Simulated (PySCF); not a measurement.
**Frontier orbitals and the lowest excitations**

C5H3FO.
Structure used (GFN2-xTB), in Å, numbered top down from 1:
```xyz
10
C5H3FO angstrom
C     -1.807    0.483   -0.223
C     -0.927   -0.391    0.263
C      0.480   -0.207    0.104
C      1.731   -0.672    0.336
F      2.403   -1.662    0.899
C      1.622    0.548   -0.385
O      2.100    1.478   -0.955
H     -2.868    0.343   -0.105
H     -1.482    1.361   -0.755
H     -1.244   -1.277    0.799
```

Method used: TDDFT CAM-B3LYP/def2-SVPD, vertical, gas phase, core orbitals frozen in the response (PySCF 2.14.0, density-fitted response routines).

Frontier orbitals with the atoms that hold most of them (Löwdin shares over 4%, at most four atoms; ? is withheld):

```json
{"orbital": "HOMO-3", "ε (eV)": "-12.26", "atoms": "C3 22%, C4 20%, F5 20%, O7 14%"}
{"orbital": "HOMO-2", "ε (eV)": "-11.40", "atoms": "C2 27%, O7 23%, C1 18%, C3 15%"}
{"orbital": "HOMO-1", "ε (eV)": "-9.21", "atoms": "?"}
{"orbital": "HOMO", "ε (eV)": "-8.90", "atoms": "?"}
{"orbital": "LUMO", "ε (eV)": "-1.03", "atoms": "C1 29%, C2 19%, C3 17%, C4 14%"}
{"orbital": "LUMO+1", "ε (eV)": "0.68", "atoms": "C4 34%, F5 14%, C3 12%, C2 12%"}
{"orbital": "LUMO+2", "ε (eV)": "1.59", "atoms": "C1 37%, H8 20%, H9 12%, C4 8%"}
```

(1) Give the leading atoms of the HOMO.

(2) Give the leading atoms of the HOMO-1.

(3) The HOMO–LUMO gap is 7.87 eV. Where does the response calculation put the lowest singlet, and from which orbitals?

(4) One configuration dominates each of S1, S2, S4, S5 and S7. Which, and how do the shares of the two leading atoms of either orbital change from the occupied to the empty one?

## Answers

(1) O7 (bonded to C) 54%; C6 (bonded to 2 C and O) 16%; C4 (bonded to 2 C and F) 11%; C3 (bonded to 3 C) 10%. By element: oxygen 54%, carbon 37% or more.

(2) O7 (bonded to C) 20%; C1 (bonded to C and 2 H) 19%; C4 (bonded to 2 C and F) 15%; C2 (bonded to 2 C and H) 15%. By element: carbon 49% or more, oxygen 20%.

(3) S1 is at 4.42 eV (f = 0.0010), 3.44 eV below the gap, made of HOMO→LUMO (95%). 

(4) 
- S1 (4.42 eV, f 0.0010), HOMO→LUMO (95%): O7 54% → at most 15%, C6 16% → at most 15%, C1 at most 10% → 29%, C2 at most 10% → 19%
- S2 (5.63 eV, f 0.429), HOMO-1→LUMO (96%): O7 20% → at most 15%, C1 19% → 29%, C2 15% → 19%
- S4 (6.43 eV, f 0.031), HOMO→LUMO+1 (85%): O7 54% → at most 12%, C6 16% → at most 12%, C4 11% → 34%, F5 at most 10% → 14%
- S5 (6.80 eV, f 0.0000), HOMO-1→LUMO+1 (93%): O7 20% → at most 12%, C1 19% → at most 12%, C4 15% → 34%, F5 at most 15% → 14%
- S7 (7.45 eV, f 0.123), HOMO-2→LUMO (94%): C2 27% → 19%, O7 23% → at most 15%, C1 18% → 29%

Löwdin shares depend on the basis, the more so with diffuse functions.

One conformer stands for the species.

The TDDFT CAM-B3LYP/def2-SVPD run behind this (10 atoms in its input) needed 24 s of wall time on one thread of Arm Neoverse V2, with a peak memory of 0.73 GiB. The host was shared with other jobs, which can slow a run.
